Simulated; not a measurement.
A set of 12 reactions (group exchange), with CCSD(T)/CBS values in kJ/mol:

```
                                                                           reaction     ΔE
                    `F[SiH2][GeH2][SiH3]` + `FCS` → `F[SiH2]C(F)S` + `[SiH3][GeH3]`   27.5
                                 `F[CH2][GaH][F]` + `C=O` → `O=[CH][GaH][F]` + `CF`   -0.6
                              `C=CC#N` + `NC(F)[SiH3]` → `N#CC(N)(F)[SiH3]` + `C=C`   26.2
                `[CH3][AlH][TeH]` + `C=C(Cl)CF` → `C=[C](Cl)[AlH][CH3]` + `FC[TeH]`  132.8
                              `B[SiH2]O` + `CC(=O)C(C)C` → `CB[SiH2]O` + `CC(C)C=O`  -26.2
                 `C#[C][GeH2][CH3]` + `[NH2][GaH2]` → `C#[C][GeH2][GaH][NH2]` + CH₄  -56.7
                        `CC(=N)[SiH3]` + `C#C/C=C/F` → `C#C/C=C\[SiH3]` + `CC(=N)F`  -60.7
              `C[Si](O)(O)[SiH3]` + `F[SiH2]Cl` → `C[SiH](F)Cl` + `O[SiH](O)[SiH3]`  -11.3
             `[CH3][Al]([CH3])[C]#N` + `[GaH3]` → `N#[C][GaH2]` + `[CH3][AlH][CH3]`   29.8
                    `CCO[SiH2]OC` + `CC[NH][GeH3]` → `CO[SiH2][NH][GeH3]` + `CCOCC`   37.0
                                    `CN1B[SiH2]1` + `CBOC` → `CBOCC` + `B1N[SiH2]1`  -33.3
`C[Si]([AlH2])([SiH3])Cl` + `N[SiH](O)F` → `C[Si](N)(O)F` + `[AlH2][SiH]([SiH3])Cl`   -8.0
```

Isolated molecules relaxed with PBE0-D4/def2-TZVP; ΔE leaves out vibrations. CCSD(T)/CBS adds triple-zeta CCSD(T) − MP2 to the extrapolated MP2 energy (def2 sets, frozen cores). This one scheme is used for every species. Double bonds are as drawn, so ΔE can hold a change between cis and trans. DFT in def2-TZVPP. B3LYP here is the variant with VWN-RPA as its local correlation; programs differ in this. Elements past krypton have def2 core potentials. For Ga, Ge, Te outer-core shells are correlated without core-valence functions, which leaves a few kJ/mol of doubt a bond. Scalar relativity is left out up to krypton. One conformer a species, not always the lowest.

Task: Give the mean, mean absolute and largest difference (level minus CCSD(T)/CBS, kJ/mol) for: PBE-D4, r2SCAN-D4, B3LYP-D4, ωB97X-V, B2PLYP, PBE0, HF/def2-TZVPP, MP2/def2-TZVPP, SCS-MP2/def2-TZVPP, CCSD(T)/def2-TZVPP, MP2/def2-QZVPP, SCS-MP2/def2-QZVPP, MP2/CBS(def2), CCSD/CBS(def2). (An estimate is asked.)

Result: Computed: 
```json
{"level": "PBE-D4", "mean": "-0.6", "mean absolute": "4.2", "largest": "-7.6"}
{"level": "r2SCAN-D4", "mean": "-0.6", "mean absolute": "2.9", "largest": "-4.8"}
{"level": "B3LYP-D4", "mean": "-0.6", "mean absolute": "3.0", "largest": "-6.1"}
{"level": "ωB97X-V", "mean": "-0.1", "mean absolute": "1.8", "largest": "5.1"}
{"level": "B2PLYP", "mean": "-0.2", "mean absolute": "1.8", "largest": "-4.1"}
{"level": "PBE0", "mean": "0.4", "mean absolute": "3.9", "largest": "7.9"}
{"level": "HF/def2-TZVPP", "mean": "1.8", "mean absolute": "4.2", "largest": "15.5"}
{"level": "MP2/def2-TZVPP", "mean": "0.4", "mean absolute": "2.4", "largest": "6.0"}
{"level": "SCS-MP2/def2-TZVPP", "mean": "0.4", "mean absolute": "2.3", "largest": "6.1"}
{"level": "CCSD(T)/def2-TZVPP", "mean": "-0.2", "mean absolute": "1.3", "largest": "3.3"}
{"level": "MP2/def2-QZVPP", "mean": "0.5", "mean absolute": "1.8", "largest": "-5.1"}
{"level": "SCS-MP2/def2-QZVPP", "mean": "0.6", "mean absolute": "1.8", "largest": "5.5"}
{"level": "MP2/CBS(def2)", "mean": "0.5", "mean absolute": "1.7", "largest": "-5.1"}
{"level": "CCSD/CBS(def2)", "mean": "0.3", "mean absolute": "0.8", "largest": "2.6"}
```

The largest T1 diagnostic in the set is 0.016, for `O=[CH][GaH][F]` (customary mark 0.02).

CCSD(T)/CBS is a level of theory with its own doubt, and the functionals carry their triple-zeta basis error, so these figures describe this set and don't rank the functionals.

Wall times of runs on species here (4 to 16 atoms): PBE-D4/def2-TZVPP single point (48 runs), 0.3 to 9 s each on 2 to 4 threads, plus one NVIDIA H100 GPU for 5 of the runs; B3LYP-D4/def2-TZVPP single point (48 runs), 0.4 to 15 s each on 2 to 4 threads, plus one NVIDIA H100 GPU for 5 of the runs; wB97X-V/def2-TZVPP single point (48 runs), 0.75 to 17 s each on 2 to 4 threads, plus one NVIDIA H100 GPU for 5 of the runs; CCSD(T)/def2-QZVPP single point (10 runs), 4.8 to 86 s each on 2 to 4 threads, plus one NVIDIA H100 GPU for 4 of the runs; PBE0-D4/def2-TZVP relaxation (48 runs), 0.85 s to 5.1 min each on 2 to 4 threads, plus one NVIDIA H100 GPU for 7 of the runs; PBE0-D4/def2-TZVP vibrational analysis (38 runs), 1.7 s to 5 min each on 2 to 4 threads, plus one NVIDIA H100 GPU for 3 of the runs. They ran on various AMD EPYC, Arm Neoverse and Intel Xeon processors (where recorded). Some hosts and some GPUs were shared, so the times are rough. The program was a development build.
